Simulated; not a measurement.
Species: Lr2+. Configuration: [Rn] 5f14 7s1. Calculated with a radial shooting solver on a logarithmic mesh with Libxc functionals: Dirac Kohn-Sham, PBEsol, spin-unpolarised, spherical densities, finite nucleus; Fermi nuclear charge, rms radius 5.95 fm (estimated from 0.836 A^(1/3) + 0.57 fm).

Normalised radial functions P(r) = r R(r) (large component), r in bohr:

```
   r/bohr * 6p3/2, o 6d3/2, + 6d5/2 (the largest magnitude, 0.901, reaches the edge; | marks zero, & curves that meet)
0.0009066                             &
 0.001249                             &
 0.001706                             &
  0.00233                             &
 0.003183                             &
 0.004349                             &*
 0.005942                             &*
 0.008182                             & *
  0.01118                             &  *
  0.01527                             &   *
  0.02086                             |&   *
   0.0285                             |+o  *
  0.03894                             | +o*
  0.05362                             *   &
  0.07326                        *    |   &
   0.1001                      *      |  &
   0.1367                          * o+
   0.1868                        o+   |     *
   0.2552                        &    |        *
   0.3514                           * +o
   0.4801               *             |      +o
   0.6559                     *       |      o+
    0.896                          o +|           *
    1.224              o +            |                          *
    1.686        o+                   |                        *
    2.303         &                   |             *
    3.146              +o             |    *
    4.298                     +o      |*
    5.872                          +o *
    8.022                             &
```

6p3/2: eigenvalue -42.210 eV, 4 radial nodes at r = 0.0541, 0.151, 0.340, 0.750 bohr, <r> = 1.57 bohr, 90 % of the charge inside 2.28 bohr. 6d3/2 (empty): eigenvalue -16.202 eV, 3 radial nodes at r = 0.130, 0.338, 0.836 bohr, <r> = 2.33 bohr, 90 % of the charge inside 3.56 bohr. 6d5/2 (empty): eigenvalue -15.124 eV, 3 radial nodes at r = 0.136, 0.351, 0.872 bohr, <r> = 2.47 bohr, 90 % of the charge inside 3.77 bohr.

The calculation behind this took 0.28 s of wall time on one thread (processor not recorded).
